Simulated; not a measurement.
A set of 12 reactions (redistribution), with CCSD(T)/CBS values in kJ/mol:

```csv
reaction,ΔE
`[CH3][AlH][SiH2][SbH2]` + `OBS[SiH3]` → `[CH3][AlH][SiH2]S[SiH3]` + `O[BH][SbH2]`,46.3
`[CH3][AlH][SiH2][SbH2]` + `Cl[CH2][GeH3]` → `Cl[SiH2][SbH2]` + `[CH3][AlH][CH2][GeH3]`,-146.9
`F[SiH]1[SiH2]S1` + `[CH3][Mg][OH]` → `C[SiH]1[SiH2]S1` + `[OH][Mg][F]`,-63.7
`C=NB(C)[SiH3]` + `F[CH2][AlH2]` → `[AlH2][CH2][SiH3]` + `C=NB(C)F`,-260.6
`BBC` + `F[SiH](F)[NH][GeH3]` → `BN[SiH](F)F` + `C[BH][GeH3]`,-126.4
`COB(C)[SeH]` + `C[O][AlH][SH]` → `C[O][AlH][SeH]` + `COB(C)S`,-10.5
`C[O][Mg][Cl]` + `CCC[SiH2]S` → `C[CH2][Mg][O]C` + `S[SiH2]CCl`,256.9
`COB(C)[SeH]` + `[Cl][Bi]([Cl])[Cl]` → `CB(Cl)[SeH]` + `C[O][Bi]([Cl])[Cl]`,97.6
`C/C(O)=[N]\[SbH2]` + SiH₄ → `[SbH3]` + `C/C(O)=N\[SiH3]`,-60.1
`OC[SiH](F)S` + `CB(C)C` → `C[SiH](F)S` + `CB(C)CO`,-15.7
`B[Se][SiH2]Cl` + `CC[CH2][ZnH]` → `BC[CH2][ZnH]` + `C[Se][SiH2]Cl`,93.7
`C[O][Mg][Cl]` + `CO[SiH3]` → `C[O][Mg][O]C` + `[SiH3]Cl`,77.5
```

Computed with an electronic-structure code on PBE0-D4/def2-TZVP structures; ΔE is electronic, products minus reactants. CBS: MP2 limit from def2 TZ/QZ plus the TZ coupled-cluster correction, frozen cores. This one scheme is used for every species. Double bonds are as drawn, so ΔE can hold a change between cis and trans. DFT in def2-TZVPP. B3LYP here is the variant with VWN-RPA as its local correlation; programs differ in this. def2 core potentials past Kr. For Bi, Ge, Mg, Sb, Se outer-core shells are correlated without core-valence functions, which leaves a few kJ/mol of doubt a bond. Scalar relativity is left out up to krypton. One conformer a species, not always the lowest. Close contacts that the SMILES don't draw, and that count in the energies: H···Al 1.98 Å in `[CH3][AlH][SiH2]S[SiH3]`.

Problem. Give the mean, mean absolute and largest difference (level minus CCSD(T)/CBS, kJ/mol) for: PBE-D4, r2SCAN-D4, B3LYP-D4, ωB97M-V, B2PLYP, PBE, PBE0, B3LYP, MP2/def2-TZVPP, SCS-MP2/def2-TZVPP, CCSD(T)/def2-TZVPP, MP2/def2-QZVPP, SCS-MP2/def2-QZVPP, CCSD/CBS(def2). (An estimate is asked.)

Solution. The calculation gave: 
```tsv
level	mean	mean absolute	largest
PBE-D4	2.5	8.1	29.8
r2SCAN-D4	1.1	3.6	8.2
B3LYP-D4	0.9	3.8	14.1
ωB97M-V	-1.6	3.2	-8.7
B2PLYP	-0.7	2.5	-7.5
PBE	2.0	8.4	29.5
PBE0	0.9	4.5	13.3
B3LYP	0.2	5.3	13.9
MP2/def2-TZVPP	-2.4	3.8	-13.9
SCS-MP2/def2-TZVPP	-1.9	3.4	-10.3
CCSD(T)/def2-TZVPP	-0.2	1.2	-3.1
MP2/def2-QZVPP	-2.3	4.0	-13.5
SCS-MP2/def2-QZVPP	-1.9	3.6	-11.7
CCSD/CBS(def2)	-0.6	2.6	-6.5
```

The largest T1 diagnostic in the set is 0.015, for `C=NB(C)[SiH3]` (customary mark 0.02).

CCSD(T)/CBS is a level of theory with its own doubt, and the functionals carry their triple-zeta basis error, so these figures describe this set and don't rank the functionals.

Wall-clock times of runs on species here (4 to 15 atoms): PBE-D4/def2-TZVPP single point (45 runs), 0.4 to 4.4 s each on 2 to 4 threads, plus one NVIDIA H100 GPU for one of the runs; B3LYP-D4/def2-TZVPP single point (45 runs), 0.5 to 10 s each on 2 to 4 threads, plus one NVIDIA H100 GPU for one of the runs; B97M-V/def2-TZVPP single point (33 runs), 1.9 to 75 s each on 2 to 4 threads; MP2/def2-QZVPP single point (39 runs), 3.4 to 49 s each on 2 to 4 threads, plus one NVIDIA H100 GPU for one of the runs; PBE0-D4/def2-TZVP relaxation (45 runs), 1.9 s to 2.1 min each on 2 to 4 threads, plus one NVIDIA H100 GPU for one of the runs; PBE0-D4/def2-TZVP vibrational analysis (33 runs), 3.5 s to 7.9 min each on 2 to 4 threads. They ran on various AMD EPYC, Arm Neoverse and Intel Xeon processors (where recorded). Some hosts and some GPUs were shared, and the program was a development build.
